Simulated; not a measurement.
The numbers below are computed, except where a source is named.
Species: Pu67+. Configuration: [Ar] 3d9.

Level of theory: scalar-relativistic Kohn-Sham, PBEsol, spin-polarised, spherical densities, finite nucleus; open shells are filled with parallel spins first (spin-orbit coupling, left out, can overturn this in heavy ions); Fermi nuclear charge, rms radius 5.8948 fm (a radial shooting solver on a logarithmic mesh with Libxc functionals).

Energy parts (hartree):
part                       energy
total                 -25293.5692
kinetic                30632.2321
electron-nucleus      -59150.1289
Hartree                 3533.8542
exchange-correlation    -309.5267

Orbitals (lengths in bohr, moments of r in powers of bohr; <r^-3> diverges for s and p1/2):
orbital  occ.  eigenvalue (hartree)       <r^4>  <r^-3>
1s up       1             -4656.167   1.747e-07       -
1s down     1             -4656.163   1.747e-07       -
2s up       1             -1010.265  0.00002335       -
2s down     1             -1010.071  0.00002334       -
2p up       3             -862.6381  0.00002155   52420
2p down     3             -862.4689  0.00002154   52440
3s up       1             -368.6077   0.0007457       -
3s down     1             -368.3685   0.0007464       -
3p up       3             -327.1183   0.0008663   13660
3p down     3             -326.8876   0.0008674   13650
3d up       5             -294.5198   0.0006331    1506
3d down     4             -294.2348   0.0006343    1505
4s up       0             -186.1956    0.009630       -
4s down     0             -186.1092    0.009642       -
4p up       0             -170.2667     0.01157    5092
4p down     0             -170.1857     0.01159    5087

The highest occupied level is 3d down at -8006.5 eV. The spin density at the nucleus is -75.0 e/bohr^3 (1s -12.9, 2s -165.5, 3s 103.3). The density falls to 0.001 e/bohr^3 at r = 0.49 bohr. Summed over all electrons, <r^2> = 0.3893 bohr^2, which gives a Langevin (diamagnetic) susceptibility term of -0.308 x 10^-6 cm^3/mol. The electron density at the nucleus is 7.948e+06 e/bohr^3 (large components only). For comparison, the ionisation energy in NIST's Atomic Spectra Database is 7990 eV (theoretical). In exact Kohn-Sham theory the highest level is minus the ionisation energy; the functional's error, spin-orbit coupling or QED terms that a run lacks, the filling of open shells and the uncertainty of a tabulated value can all part the two.

Time and hardware: the run behind this took 0.14 s (wall time) on one thread (processor not recorded).
